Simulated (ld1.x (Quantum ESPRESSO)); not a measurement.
PBE RRKJ dataset for Pa (Z = 91), fully relativistic all-electron reference.

ld1.x (Quantum ESPRESSO) 7.5 input, shortened:

```
&input
   title='Pa', zed=91., rel=2, dft='PBE', iswitch=3,
   config='[Rn] 5f2 6d1 7s1.5 7p0', rel_dist='average'
 /
 &inputp
   pseudotype=2, tm=.false., rho0=0.001, lloc=1,
   nlcc=.true., new_core_ps=.true.
 /
4
7S  1  0   1.50   0.00  3.60  3.60  0.0
6D  3  2   1.00   0.00  2.70  2.70  0.0
5F  4  3   2.00   0.00  1.15  1.15  0.0
6P  2  1   6.00   0.00  2.55  2.55  0.0
 &test
   configts(1)='5f2 6p6 6d1 7s1.5 7p0'
 /
```

Open shells are filled in proportion to 2j + 1 (rel_dist='average').

Task: Is a potential produced?

Result: No. ld1.x (Quantum ESPRESSO) 7.5 stopped with "compute_chi: n is too large": the Bessel-function wave could not be built (negative determinant in compute_phi), and the routine for χ then failed on it.

Run time: the run behind this lasted 0.2 s of wall time on one thread (processor not recorded).
